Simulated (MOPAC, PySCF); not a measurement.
Series Al-XY, Y = hydroxy, computed as singlets and as triplets. Gas-phase values, no solvent. One relaxed conformer stands for each flexible species; it need not be the lowest. Strings in code marks are SMILES.

Quantity: adiabatic spin-state energy, in kJ/mol. HF references are unrestricted for open shells and restricted for singlets. Semi-empirical values (MOPAC) are differences of heats of formation. Levels without diffuse functions put anions too high.

Level 1: B3LYP/3-21G // PBE0-D3(BJ)/def2-TZVPD (PySCF)
Level 2: B3LYP/LANL2DZ // PBE0-D3(BJ)/def2-TZVPD (PySCF)
Level 3: frozen-core MP2/6-31G* // PBE0-D3(BJ)/def2-TZVPD (PySCF)
Level 4: AM1 // PBE0-D3(BJ)/def2-TZVPD (MOPAC)

```json
[
 {"species": "`[OH][Al-][SiH3]`: multiplicity 3 minus multiplicity 1", "level 1": "123.5", "level 2": "124.1", "level 3": "92.1", "level 4": "44.9"},
 {"species": "`N#[C][Al-][OH]`: multiplicity 3 minus multiplicity 1", "level 1": "156.9", "level 2": "145.9", "level 3": "140.1", "level 4": "85.3"},
 {"species": "`[OH][Al-][OH]`: multiplicity 3 minus multiplicity 1", "level 1": "198.3", "level 2": "190.9", "level 3": "166.2", "level 4": "140.1"},
 {"species": "`[OH][AlH-]`: multiplicity 3 minus multiplicity 1", "level 1": "130.1", "level 2": "114.3", "level 3": "99.7", "level 4": "64.7"},
 {"species": "`[C-]#[N+][Al-][OH]`: multiplicity 3 minus multiplicity 1", "level 1": "191.4", "level 2": "176.6", "level 3": "166.7", "level 4": "92.4"},
 {"species": "`[NH2][Al-][OH]`: multiplicity 3 minus multiplicity 1", "level 1": "186.3", "level 2": "183.4", "level 3": "154.7", "level 4": "122.5"},
 {"species": "`[OH][Al-][SH]`: multiplicity 3 minus multiplicity 1", "level 1": "186.2", "level 2": "184.0", "level 3": "151.3", "level 4": "118.2"},
 {"species": "`O=[CH][Al-][OH]`: multiplicity 3 minus multiplicity 1", "level 1": "103.3", "level 2": "63.5", "level 3": "114.0", "level 4": "74.5"}
]
```
